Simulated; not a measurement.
Reaction (redistribution): `CC(C)B(O)O` + `O[CH2][GaH2]` → `OCB(O)O` + `C[CH](C)[GaH2]`

Computed with an electronic-structure code on PBE0-D4/def2-TZVP structures; ΔE is electronic, products minus reactants. CCSD(T)/CBS is the MP2 limit (def2-TZVPP, def2-QZVPP) plus CCSD(T) − MP2 in def2-TZVPP, frozen cores. DFT in def2-TZVPP. For Ga outer-core shells are correlated without core-valence functions, which leaves a few kJ/mol of doubt a bond. Scalar relativity is left out up to krypton. One conformer a species, not always the lowest.

(1) Is it downhill or uphill in electronic energy at CCSD(T)/CBS, and by how much? (Best estimate.)

(2) What do these levels give: PBE-D4, B2PLYP, PBE, CCSD/def2-TZVPP, MP2/CBS(def2), CCSD/CBS(def2)? (Best estimate.)

Largest T1 diagnostic among the species: 0.012.

## Answers

(1) The calculation gave: Downhill: ΔE = -21.8 kJ/mol.

(2) The program gave: PBE-D4 -21.3, B2PLYP -20.3, PBE -21.2, CCSD/def2-TZVPP -18.8, MP2/CBS(def2) -23.0, CCSD/CBS(def2) -21.7 kJ/mol.

Wall-clock times of runs on species here: PBE0-D4/def2-TZVP vibrational analysis (2 runs), 64 s to 2.5 min each. They ran on 2 to 4 threads of Arm Neoverse V2 or Intel Xeon Platinum 8488C. Shared hosts; development build.
